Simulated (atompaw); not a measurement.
Logarithmic derivatives: Re, PAW (atompaw)

atompaw 4.2.0.5 input, output lines left out:

```
Re 75
GGA-PBE scalarrelativistic loggrid 2001 logderivrange -8 5 326
6 6 5 4 0 0
6 1 0
5 2 5
0 0 0
c
c
c
c
v
v
c
c
c
v
v
c
c
v
c
2
2.50 1.85 2.25 1.70
n
n
y
2.3
n
custom rrkj gramschmidtortho sinc
bessel
1.95
2.50
1.90
2.50
2.50
2.50
```

The phase is arctan(r·u′/u) with u = r·R(r), unwrapped; energies in Ry, scanned from -8 to 5 Ry. A pole is an energy at which the radial function vanishes at the test radius. The pseudo phase is shifted by a multiple of π to meet the all-electron one at the reference energy, and phase errors are pseudo minus all-electron; the curves can meet again beyond the range given. Levels narrower than the energy grid can be missing from the lists of poles.

Problem. For each channel, where are the poles, and over which energies does the pseudopotential scatter like the atom?

Solution.

```tsv
channel	radius (bohr)	reference energy (Ry)	poles, all-electron	poles, pseudo	unbroken range about the reference energy with phases within 0.05 rad	phase error 1 Ry above the reference energy (rad)
s	2.51	-0.44	-6.24, 2.48	-6.24, 2.36	below 4.7	-0.004
p	2.51	-0.10	-3.35, 4.33	-3.35, 4.25	the whole range	-0.005
d	2.51	-0.39	0.26	0.26	the whole range	+0.002
```

Phases in the s channel:

```json
{"E (Ry)": "-8.00", "all-electron": "1.415", "pseudo": "1.414"}
{"E (Ry)": "-7.76", "all-electron": "1.411", "pseudo": "1.410"}
{"E (Ry)": "-7.52", "all-electron": "1.407", "pseudo": "1.406"}
{"E (Ry)": "-7.28", "all-electron": "1.402", "pseudo": "1.402"}
{"E (Ry)": "-7.04", "all-electron": "1.397", "pseudo": "1.396"}
{"E (Ry)": "-6.80", "all-electron": "1.388", "pseudo": "1.387"}
{"E (Ry)": "-6.56", "all-electron": "1.370", "pseudo": "1.369"}
{"E (Ry)": "-6.32", "all-electron": "1.143", "pseudo": "1.141"}
{"E (Ry)": "-6.08", "all-electron": "-1.710", "pseudo": "-1.711"}
{"E (Ry)": "-5.84", "all-electron": "-1.736", "pseudo": "-1.736"}
{"E (Ry)": "-5.60", "all-electron": "-1.747", "pseudo": "-1.748"}
{"E (Ry)": "-5.36", "all-electron": "-1.755", "pseudo": "-1.756"}
{"E (Ry)": "-5.12", "all-electron": "-1.763", "pseudo": "-1.764"}
{"E (Ry)": "-4.88", "all-electron": "-1.770", "pseudo": "-1.771"}
{"E (Ry)": "-4.64", "all-electron": "-1.778", "pseudo": "-1.779"}
{"E (Ry)": "-4.40", "all-electron": "-1.786", "pseudo": "-1.787"}
{"E (Ry)": "-4.16", "all-electron": "-1.795", "pseudo": "-1.796"}
{"E (Ry)": "-3.92", "all-electron": "-1.805", "pseudo": "-1.806"}
{"E (Ry)": "-3.68", "all-electron": "-1.816", "pseudo": "-1.817"}
{"E (Ry)": "-3.44", "all-electron": "-1.828", "pseudo": "-1.829"}
{"E (Ry)": "-3.20", "all-electron": "-1.842", "pseudo": "-1.844"}
{"E (Ry)": "-2.96", "all-electron": "-1.859", "pseudo": "-1.860"}
{"E (Ry)": "-2.72", "all-electron": "-1.878", "pseudo": "-1.879"}
{"E (Ry)": "-2.48", "all-electron": "-1.901", "pseudo": "-1.903"}
{"E (Ry)": "-2.24", "all-electron": "-1.929", "pseudo": "-1.931"}
{"E (Ry)": "-2.00", "all-electron": "-1.965", "pseudo": "-1.966"}
{"E (Ry)": "-1.76", "all-electron": "-2.011", "pseudo": "-2.012"}
{"E (Ry)": "-1.52", "all-electron": "-2.072", "pseudo": "-2.074"}
{"E (Ry)": "-1.28", "all-electron": "-2.159", "pseudo": "-2.160"}
{"E (Ry)": "-1.04", "all-electron": "-2.288", "pseudo": "-2.289"}
{"E (Ry)": "-0.80", "all-electron": "-2.492", "pseudo": "-2.493"}
{"E (Ry)": "-0.56", "all-electron": "-2.823", "pseudo": "-2.823"}
{"E (Ry)": "-0.32", "all-electron": "-3.293", "pseudo": "-3.293"}
{"E (Ry)": "-0.08", "all-electron": "-3.754", "pseudo": "-3.755"}
{"E (Ry)": "0.16", "all-electron": "-4.071", "pseudo": "-4.074"}
{"E (Ry)": "0.40", "all-electron": "-4.267", "pseudo": "-4.271"}
{"E (Ry)": "0.64", "all-electron": "-4.392", "pseudo": "-4.396"}
{"E (Ry)": "0.88", "all-electron": "-4.476", "pseudo": "-4.481"}
{"E (Ry)": "1.12", "all-electron": "-4.538", "pseudo": "-4.543"}
{"E (Ry)": "1.36", "all-electron": "-4.584", "pseudo": "-4.590"}
{"E (Ry)": "1.60", "all-electron": "-4.621", "pseudo": "-4.628"}
{"E (Ry)": "1.84", "all-electron": "-4.651", "pseudo": "-4.659"}
{"E (Ry)": "2.08", "all-electron": "-4.677", "pseudo": "-4.685"}
{"E (Ry)": "2.32", "all-electron": "-4.699", "pseudo": "-4.708"}
{"E (Ry)": "2.56", "all-electron": "-4.719", "pseudo": "-4.730"}
{"E (Ry)": "2.80", "all-electron": "-4.737", "pseudo": "-4.749"}
{"E (Ry)": "3.04", "all-electron": "-4.754", "pseudo": "-4.768"}
{"E (Ry)": "3.28", "all-electron": "-4.771", "pseudo": "-4.787"}
{"E (Ry)": "3.52", "all-electron": "-4.787", "pseudo": "-4.806"}
{"E (Ry)": "3.76", "all-electron": "-4.803", "pseudo": "-4.826"}
{"E (Ry)": "4.00", "all-electron": "-4.820", "pseudo": "-4.847"}
{"E (Ry)": "4.24", "all-electron": "-4.838", "pseudo": "-4.871"}
{"E (Ry)": "4.48", "all-electron": "-4.857", "pseudo": "-4.897"}
{"E (Ry)": "4.72", "all-electron": "-4.878", "pseudo": "-4.929"}
{"E (Ry)": "4.96", "all-electron": "-4.902", "pseudo": "-4.968"}
```

Cost: the atompaw run behind this needed 24 s (wall time) on one thread (processor not recorded).
